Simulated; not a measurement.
Problem. Valence configurations of neutral thorium (all share [Rn]). All-electron calculation, scalar-relativistic Kohn-Sham, PBE, spin-unpolarised, spherical densities, finite nucleus; Fermi nuclear charge, rms radius 5.7848 fm. Program: a radial shooting solver on a logarithmic mesh with Libxc functionals. Order these by energy: 6d1 7s2 7p1; 5f0.5 6d1.5 7s2; 6d2 7s1 7p1; 6d1.5 7s2 7p0.5; 6d2 7s2; 5f1 6d1 7s2; 5f1 6d1 7s1 7p1; 5f0.5 6d3.5; 6d3 7s1; 5f1 6d2 7s1.

Solution. From the lowest, in eV above it: 5f0.5 6d1.5 7s2 0.000; 6d2 7s2 0.143; 5f1 6d1 7s2 0.317; 6d1.5 7s2 7p0.5 1.171; 6d3 7s1 1.550; 5f1 6d2 7s1 2.081; 6d1 7s2 7p1 2.419; 5f1 6d1 7s1 7p1 3.292; 5f0.5 6d3.5 3.331; 6d2 7s1 7p1 3.392. NIST lists [Rn] 6d2 7s2 as the ground configuration; this level of theory puts 5f0.5 6d1.5 7s2 lower, by 0.143 eV. The energies are those of spherical spin-averaged densities, not of single terms.

Timing: 10 timed runs behind this took 0.15 to 0.18 s of wall time each (median 0.17 s), on one thread (processor not recorded).
